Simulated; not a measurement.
# Worked example: BHBr2 + SiH2(CH3)2 → BH2Br + SiH(CH3)2Br

Species: BHBr2 `BrBBr`, singlet; SiH2(CH3)2 (dimethylsilane), singlet; BH2Br `BBr`, singlet; SiH(CH3)2Br, singlet. The partners trade Br for H: B–Br and Si–H bonds give way to B–H and Si–Br.

Shapes, held fixed at every level: PBE0-D4/def2-TZVP. Programs: an electronic-structure code. The zero-point and thermal change to 298 K, harmonic and unscaled (PBE0-D4/def2-TZVP), is +2.0 kJ/mol.

At CCSD(T)/def2-TZVPP; 1 Eh = 2625.50 kJ/mol:

```
    species   energy (Eh)
      BHBr2  -5170.860851
 SiH2(CH3)2   -369.945610
      BH2Br  -2598.702326
SiH(CH3)2Br  -2942.113401
```

Task: Work out ΔH(298 K) of the reaction at this level.

Result: 
1. Products less reactants: (-2598.702326) + (-2942.113401) − [(-5170.860851) + (-369.945610)] = -0.009266 Eh = -24.3 kJ/mol.
2. With the thermal change: -24.3 + (+2.0) = -22.3 kJ/mol.

Other levels give -38.0 (HF/def2-TZVPP) to -9.4 kJ/mol (CCSD(T)/def2-SVP). No measured value is set beside it here. Relativity is left out for Br. Outer-core shells of Br are correlated in most correlated rows, in sets that cover them unevenly.

Timing: 24 timed runs behind this (inputs of 4 to 11 atoms) needed 0.95 s to 2 min of wall time each (median 2.9 s), on 2 to 4 threads of Arm Neoverse V1 or Intel Xeon at 2.6 GHz (where recorded). Some hosts were shared with other jobs. The program was a development build.
